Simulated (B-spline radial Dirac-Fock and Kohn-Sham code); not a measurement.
## What relativity does to the binding energies of Np⁶⁺

System: neptunium as Np⁶⁺, [Rn] 5f1.

Both columns are ΔSCF binding energies of the configuration average from a radial finite-basis atomic code: non-relativistic Hartree-Fock with a point nucleus, and Dirac-Fock with a finite nucleus and the Coulomb interaction alone, averaged over the two j levels with weights 2j+1.

| shell | Hartree-Fock (eV) | Dirac-Fock (eV) | shift (eV) | shift (%) |
| --- | --- | --- | --- | --- |
| 1s | 103426.9 | 119514.9 | +16088.06 | +15.56 |
| 2s | 18183.8 | 22627.1 | +4443.34 | +24.44 |
| 2p | 17575.1 | 19103.4 | +1528.21 | +8.70 |
| 3s | 4718.4 | 5860.0 | +1141.64 | +24.20 |
| 3p | 4420.9 | 4856.3 | +435.43 | +9.85 |
| 3d | 3871.0 | 3836.7 | -34.26 | -0.89 |
| 4s | 1294.1 | 1602.4 | +308.25 | +23.82 |
| 4p | 1155.3 | 1265.5 | +110.22 | +9.54 |
| 4d | 898.0 | 882.1 | -15.86 | -1.77 |
| 4f | 539.9 | 496.8 | -43.11 | -7.99 |
| 5s | 358.3 | 431.3 | +73.03 | +20.38 |
| 5p | 301.3 | 322.1 | +20.77 | +6.89 |
| 5d | 199.3 | 190.6 | -8.72 | -4.37 |
| 5f | 90.03 | 80.11 | -9.92 | -11.02 |
| 6s | 111.8 | 127.9 | +16.11 | +14.41 |
| 6p | 90.99 | 94.55 | +3.55 | +3.91 |

Relativity binds 1s, 2s, 2p, 3s, 3p, 4s, 4p, 5s, 5p, 6s, 6p more strongly, among those listed most of all 2s in relative terms, and 3d, 4d, 4f, 5d, 5f more weakly, because the contracted s and p shells screen the nucleus better.

Values without a named source are computed, but for edge energies of neutral atoms, which are taken from tables.
